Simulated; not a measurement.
The numbers below are computed, except where a source is named.
Species: the fermium ion Fm2+. Configuration: [Rn] 5f12.

Level of theory: scalar-relativistic Kohn-Sham, TASK exchange with Perdew-Wang LDA correlation, spin-polarised, spherical densities, finite nucleus; open shells are filled with parallel spins first (spin-orbit coupling, left out, can overturn this in heavy ions); meta-GGA in the generalised Kohn-Sham scheme; Fermi nuclear charge, rms radius 5.89 fm (estimated from 0.836 A^(1/3) + 0.57 fm) (a radial shooting solver on a logarithmic mesh with Libxc functionals).

Energy parts (eV):
part                       energy
total                  -944072.02
kinetic                1153555.58
electron-nucleus      -2428871.46
Hartree                 346104.78
exchange-correlation    -14860.93

Orbitals (lengths in bohr, moments of r in powers of bohr; <r^-3> diverges for s and p1/2):
| orbital | occ. | eigenvalue (eV) | <r^-3> |
|---|---|---|---|
| 1s up | 1 | -142744.6 | - |
| 1s down | 1 | -142744.6 | - |
| 2s up | 1 | -27643.68 | - |
| 2s down | 1 | -27643.67 | - |
| 2p up | 3 | -22224.58 | 68310 |
| 2p down | 3 | -22224.57 | 68310 |
| 3s up | 1 | -7189.720 | - |
| 3s down | 1 | -7189.308 | - |
| 3p up | 3 | -5710.642 | 17160 |
| 3p down | 3 | -5710.197 | 17160 |
| 3d up | 5 | -4584.915 | 1749 |
| 3d down | 5 | -4584.558 | 1749 |
| 4s up | 1 | -1936.388 | - |
| 4s down | 1 | -1936.138 | - |
| 4p up | 3 | -1453.214 | 4732 |
| 4p down | 3 | -1453.015 | 4731 |
| 4d up | 5 | -1022.578 | 447.1 |
| 4d down | 5 | -1022.343 | 447.0 |
| 4f up | 7 | -586.4794 | 102.8 |
| 4f down | 7 | -586.0677 | 102.8 |
| 5s up | 1 | -458.6973 | - |
| 5s down | 1 | -457.6284 | - |
| 5p up | 3 | -303.4515 | 1218 |
| 5p down | 3 | -302.0294 | 1222 |
| 5d up | 5 | -155.1822 | 96.65 |
| 5d down | 5 | -153.4543 | 97.01 |
| 5f up | 7 | -19.9846 | 11.71 |
| 5f down | 5 | -18.2269 | 11.57 |
| 6s up | 1 | -78.4530 | - |
| 6s down | 1 | -77.0297 | - |
| 6p up | 3 | -41.7474 | 189.4 |
| 6p down | 3 | -40.7784 | 184.6 |

The highest occupied level is 5f down at -18.227 eV. Spin moment in Bohr magnetons: 2. Summed over all electrons, <r^2> = 51.74 bohr^2, which gives a Langevin (diamagnetic) susceptibility term of -41 x 10^-6 cm^3/mol. The electron density at the nucleus is 1.377e+07 e/bohr^3 (large components only).

Empty levels of this run are not shown, since the potential may be unsettled where no density lies.

The run behind this took 0.38 s (wall time) on one thread (processor not recorded).
